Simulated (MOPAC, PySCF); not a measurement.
H$_{7}$FSi$_{3}$, SMILES `F[SiH2][SiH2][SiH3]` (F–Si–Si–Si torsion 53°), neutral singlet in the gas phase. 

Cartesian coordinates (Å):
```xyz
11

F     -1.9940     1.4082     0.8862
Si    -1.7550     0.6657    -0.5195
Si    -0.0818    -0.9502    -0.2576
Si     1.8326     0.0044     0.6878
H     -1.3411     1.6954    -1.5090
H     -3.0536     0.0805    -0.9447
H     -0.5776    -2.0673     0.5934
H      0.2320    -1.4932    -1.6106
H      2.9261    -0.9983     0.7932
H      2.2951     1.1327    -0.1640
H      1.5173     0.5221     2.0448
```
Charge 0, multiplicity 1.

All levels are single points at this geometry (PBE0-D4/def2-TZVP); Pople sets use spherical d functions. Orbital energies aren't observables, and empty levels follow the basis.

BP86/6-31G* in PySCF gives gap (eV) = 5.69.

Estimate the gap (eV) from each of these levels: PBE-D3(BJ)/def2-TZVP in PySCF; PBE0-D4/def2-TZVP in PySCF; B3LYP/3-21G in PySCF; B3LYP/6-31G* in PySCF; SVWN5/6-31G* in PySCF; HF/3-21G in PySCF; HF/6-31G* in PySCF; PM3 in MOPAC.


```json
[
 {"level": "PBE-D3(BJ)/def2-TZVP in PySCF", "gap (eV)": "5.35"},
 {"level": "PBE0-D4/def2-TZVP in PySCF", "gap (eV)": "7.30"},
 {"level": "B3LYP/3-21G in PySCF", "gap (eV)": "7.59"},
 {"level": "B3LYP/6-31G* in PySCF", "gap (eV)": "7.21"},
 {"level": "SVWN5/6-31G* in PySCF", "gap (eV)": "5.48"},
 {"level": "HF/3-21G in PySCF", "gap (eV)": "13.53"},
 {"level": "HF/6-31G* in PySCF", "gap (eV)": "13.39"},
 {"level": "PM3 in MOPAC", "gap (eV)": "7.72"}
]
```
